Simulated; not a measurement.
`[GeH3][GeH2][GeH2][GeH2][GeH3]` + `O=C(S)[NH][GeH3]` → `[GeH3][GeH2][GeH2][GeH2][GeH2][GeH3]` + `NC(=O)S`  (formal exchange of groups at a Ge–H bond)

Gas-phase electronic energies from the program, PBE0-D4/def2-TZVP geometries. CCSD(T)/CBS is the MP2 limit (def2-TZVPP, def2-QZVPP) plus CCSD(T) − MP2 in def2-TZVPP, frozen cores. DFT in def2-TZVPP. B3LYP here is the variant with VWN-RPA as its local correlation; programs differ in this. For Ge outer-core shells are correlated without core-valence functions, which leaves a few kJ/mol of doubt a bond. Scalar relativity is left out up to krypton. Each species was taken in one conformer, which may not be the lowest.

`[GeH3][GeH2][GeH2][GeH2][GeH3]`:

Cartesian coordinates in Å:
```
Ge 0.915 1.058 -2.301
Ge 1.840 -0.523 -0.716
Ge 1.231 0.148 1.535
Ge -1.151 0.607 1.573
Ge -2.338 -1.229 0.529
H 1.485 2.460 -2.032
H 1.242 0.661 -3.750
H -0.613 1.117 -2.138
H 3.370 -0.600 -0.873
H 1.263 -1.924 -0.994
H 1.561 -0.973 2.538
H 2.027 1.403 1.937
H -1.424 1.904 0.788
H -1.650 0.810 3.016
H -3.853 -0.972 0.490
H -1.832 -1.417 -0.911
H -2.075 -2.529 1.308
```

`O=C(S)[NH][GeH3]`:

```xyz
10

O    -0.557    0.213    1.579
C    -0.736    0.631    0.460
S    -1.941    1.905    0.071
N    -0.052    0.184   -0.616
Ge    1.232   -1.145   -0.351
H    -2.336    2.023    1.346
H    -0.257    0.580   -1.519
H     2.317   -0.611    0.586
H     1.780   -1.387   -1.765
H     0.549   -2.395    0.207
```

`[GeH3][GeH2][GeH2][GeH2][GeH2][GeH3]`:

Cartesian coordinates in Å:
```
Ge -1.454 1.906 -1.388
Ge 0.738 1.153 -2.099
Ge 2.164 0.530 -0.235
Ge 1.709 -1.756 0.436
Ge -0.683 -2.029 0.724
Ge -1.494 -0.362 2.285
H -2.241 2.455 -2.590
H -2.257 0.751 -0.769
H -1.311 3.020 -0.339
H 0.584 -0.056 -3.042
H 1.404 2.286 -2.903
H 1.895 1.478 0.949
H 3.644 0.684 -0.636
H 2.433 -2.081 1.756
H 2.233 -2.716 -0.649
H -1.369 -1.847 -0.642
H -1.019 -3.441 1.240
H -0.925 1.018 1.916
H -3.029 -0.280 2.278
H -1.020 -0.714 3.706
```

`NC(=O)S`:

```xyz
7

N    -0.492   -0.742   -0.182
C     0.238    0.048    0.645
O     0.510   -0.230    1.782
S     0.790    1.618   -0.024
H    -0.504   -0.595   -1.174
H    -0.698   -1.666    0.160
H     0.156    1.567   -1.207
```

| level | ΔE (kJ/mol) | difference from CCSD(T)/CBS |
| --- | --- | --- |
| LDA (SPW92) | -24.9 | -9.3 |
| PBE0-D4 | -25.2 | -9.6 |
| BHLYP-D4 | -16.9 | -1.3 |
| CAM-B3LYP-D4 | -12.6 | 3.0 |
| B2PLYP | -10.8 | 4.8 |
| PBE-QIDH | -15.5 | 0.1 |
| revPBE | -20.1 | -4.5 |
| BLYP | -13.5 | 2.1 |
| PBE0 | -20.8 | -5.2 |
| B3LYP | -12.7 | 2.9 |
| r2SCANh | -17.2 | -1.6 |
| RPA@PBE/def2-TZVPP | -8.3 | 7.3 |
| CCSD(T)/def2-SVP | -0.3 | 15.3 |
| CCSD/def2-TZVPP | -11.7 | 3.9 |
| CCSD(T)/def2-TZVPP | -12.5 | 3.1 |
| CCSD/CBS(def2) | -14.7 | 0.9 |
| CCSD(T)/CBS | -15.6 | 0 |

Largest T1 diagnostic among the species: 0.015.

The D4 term adds −6.7 kJ/mol with B3LYP and −4.3 kJ/mol with PBE0; it sums over pairs of atoms, weighted by their polarisabilities, and B3LYP, whose exchange is more repulsive, gets the larger term. Leaving LDA and LC-ωPBE aside and taking each functional with its dispersion term where it has one, the values, not all of them listed here, spread over 19.3 kJ/mol, from PBE-D4 to B97M-V.

CCSD(T)/CBS has its own doubt, a few kJ/mol and more with outer-core shells, so smaller differences from it don't rank the levels.

Wall times of runs on species here (7 to 20 atoms): PBE0-D4/def2-TZVPP single point (4 runs), 2.1 to 4.1 s each on 2 to 11 threads, plus one NVIDIA H100 GPU for 2 of the runs; PBE-D4/def2-TZVPP single point (4 runs), 1.8 to 3 s each on 2 to 11 threads, plus one NVIDIA H100 GPU for 2 of the runs; B3LYP-D4/def2-TZVPP single point (4 runs), 2.5 to 6.5 s each on 2 to 11 threads, plus one NVIDIA H100 GPU for 2 of the runs; B97M-V/def2-TZVPP single point (4 runs), 2.1 to 14 s each on 2 to 11 threads, plus one NVIDIA H100 GPU for 2 of the runs; PBE0-D4/def2-TZVP relaxation (4 runs), 20 to 35 s each on 2 to 11 threads, plus one NVIDIA H100 GPU for 2 of the runs; PBE0-D4/def2-TZVP vibrational analysis (2 runs), 62 s to 3.6 min each on 2 to 4 threads. They ran on Arm Neoverse V1 or Arm Neoverse V2 (where recorded). Some hosts and some GPUs were shared with other jobs. The program was a development build.
